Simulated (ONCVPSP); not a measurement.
## Building the ONCV potential for thorium (Th) (LDA (Perdew-Wang 92), scalar-relativistic).

ONCVPSP 4.0.1 input, shortened (lines: element, Z, core and valence counts, functional; n l f; lmax; l rc ep ncon nbas qcut; lloc lpopt rc5 dvloc0; l nproj debl; icmod fcfact rcfact), LDA (Perdew-Wang 92), scalar-relativistic:

```
  Th 90.00   13    3  -001012      upf
    1    0    2.00
    2    0    2.00
    2    1    6.00
    3    0    2.00
    3    1    6.00
    3    2   10.00
    4    0    2.00
    4    1    6.00
    4    2   10.00
    4    3   14.00
    5    0    2.00
    5    1    6.00
    5    2   10.00
    6    0    2.00
    6    1    6.00
    6    2    2.00
    3
    0    2.40    0.00    4    9    3.90
    1    1.90    0.00    5    8    3.40
    2    2.65    0.00    4    7    3.50
    3    2.30    0.07    4    7    4.30
    4    3    1.55    6.00
    0    2    1.10
    1    2    2.50
    2    1    3.40
    3    2    3.90
    3    4.75    1.35
```

In the s channel the program set the typed energies aside and used -2.174, 0.050 Ha. In the f channel the program set the typed energies aside and used -0.621, 3.279 Ha.

All-electron outer shells of the reference configuration (LDA (PZ), scalar-relativistic, ld1.x):

| shell | level (eV) | outermost node (bohr) | outermost maximum (bohr) |
| --- | --- | --- | --- |
| 6p | -36.37 | 0.92 | 1.67 |
| 6d | -15.11 | 1.12 | 2.34 |

**Question.** Does the generator finish with these settings?

**Answer.** Yes, a potential is produced and its reference levels are reproduced.

**Question.** Estimate the cutoffs (Ha) at which the residual kinetic energy of the hardest occupied pseudo-wave falls to 1 and 0.1 mHa per electron.

**Answer.** 42 Ha and 51 Ha.

**Question.** Does the potential have ghost states?

**Answer.** No bound ghost flagged; no localised positive-energy state flagged.

**Question.** Which valence shell sets the plane-wave cutoff?

**Answer.** 6p: 42 Ha for 1 mHa per electron, against 7 Ha for 6s.

**Question.** Tests: 6s2 6p6 6d2 7s2; 6s2 6p6 6d2 7s1; 6s2 6p6 6d1; 6s2 6p6 6d2 7p2. Which has the largest error in its energy relative to the reference configuration, and how large is it?

**Answer.** 6s2 6p6 6d2 7p2, with +6.3 meV (all-electron minus pseudo) on -12.70 eV.

Cost: the ONCVPSP run behind this took 8 s (wall time) on one thread (processor not recorded).
